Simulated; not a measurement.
`Cc1cc(-c2sc(-c3sc(N(C)C)cc3C)cc2C)sc1C#N` with charge +1. Total charge 1; doublet. Geometry r2SCAN-D4/def2-SVP, that of the neutral singlet; atoms count from 1.

Cartesian coordinates in Å:
```
C -0.340 0.168 -6.705
C -1.056 -0.297 -5.476
C -0.575 -0.140 -4.158
C -1.414 -0.651 -3.166
C -1.199 -0.630 -1.746
S 0.252 0.140 -1.135
C -0.163 -0.210 0.526
C 0.658 0.185 1.632
S 0.065 -0.144 3.259
C 1.489 0.558 3.986
N 1.643 0.570 5.345
C 2.754 1.324 5.887
C 0.505 0.288 6.194
C 2.356 1.038 3.010
C 1.899 0.824 1.684
C 2.682 1.257 0.483
C -1.378 -0.892 0.567
C -1.972 -1.132 -0.692
C -3.276 -1.851 -0.851
S -2.846 -1.342 -3.890
C -2.294 -0.941 -5.496
C -3.071 -1.265 -6.624
N -3.712 -1.531 -7.567
H -0.202 1.262 -6.687
H 0.663 -0.285 -6.770
H -0.896 -0.093 -7.616
H 0.379 0.340 -3.925
H 2.651 2.415 5.719
H 3.699 0.995 5.424
H 2.823 1.137 6.966
H 0.848 0.156 7.229
H -0.258 1.091 6.171
H 0.022 -0.651 5.878
H 3.300 1.537 3.235
H 2.136 2.008 -0.112
H 3.642 1.699 0.787
H 2.897 0.411 -0.192
H -1.834 -1.218 1.505
H -4.039 -1.213 -1.329
H -3.666 -2.165 0.127
H -3.174 -2.752 -1.479
```

Single mean-field runs in def2-TZVP are fitted with def2-universal-jkfit.

Problem. Estimate the Mulliken populations of the heavy atoms from the PBE0/def2-TZVP orbitals of the program.

Solution. 
| atom | charge (e) | spin (α − β) |
| --- | --- | --- |
| C1 | -0.41 | 0.00 |
| C2 | 0.00 | -0.06 |
| C3 | -0.21 | 0.12 |
| C4 | 0.07 | -0.07 |
| C5 | 0.13 | 0.23 |
| S6 | -0.02 | -0.03 |
| C7 | 0.14 | 0.01 |
| C8 | 0.03 | 0.20 |
| S9 | -0.01 | -0.03 |
| C10 | 0.13 | 0.07 |
| N11 | 0.00 | 0.16 |
| C12 | -0.33 | -0.01 |
| C13 | -0.32 | -0.01 |
| C14 | -0.23 | 0.11 |
| C15 | 0.02 | 0.01 |
| C16 | -0.41 | 0.00 |
| C17 | -0.18 | 0.14 |
| C18 | 0.03 | -0.05 |
| C19 | -0.42 | 0.00 |
| S20 | 0.07 | 0.01 |
| C21 | 0.22 | 0.15 |
| C22 | -0.31 | -0.05 |
| N23 | 0.04 | 0.08 |
Mulliken values depend strongly on the basis.

Problem. Where does the spin sit?

Solution. Summed by element: C 0.80, S -0.06, N 0.24, H 0.02, of 1 unpaired in all. Largest on single atoms: C5 0.23, C8 0.20, N11 0.16.

Problem. And the Mayer bond orders between heavy atoms (over 0.3)?

Solution. C1–C2 0.98 (1.50 Å); C2–C3 1.33 (1.41 Å); C2–C21 1.45 (1.40 Å); C3–C4 1.37 (1.40 Å); C4–C5 1.07 (1.44 Å); C4–S20 1.26 (1.75 Å); C5–S6 1.28 (1.75 Å); C5–C18 1.26 (1.40 Å); S6–C7 1.22 (1.75 Å); C7–C8 1.12 (1.43 Å); C7–C17 1.28 (1.39 Å); C8–S9 1.22 (1.76 Å); C8–C15 1.25 (1.40 Å); S9–C10 1.19 (1.75 Å); C10–N11 1.33 (1.37 Å); C10–C14 1.35 (1.39 Å); N11–C12 0.94 (1.45 Å); N11–C13 0.95 (1.45 Å); C14–C15 1.45 (1.42 Å); C15–C16 0.95 (1.50 Å); C17–C18 1.43 (1.41 Å); C18–C19 0.95 (1.50 Å); S20–C21 1.25 (1.75 Å); C21–C22 0.96 (1.41 Å); C22–N23 2.98 (1.17 Å).
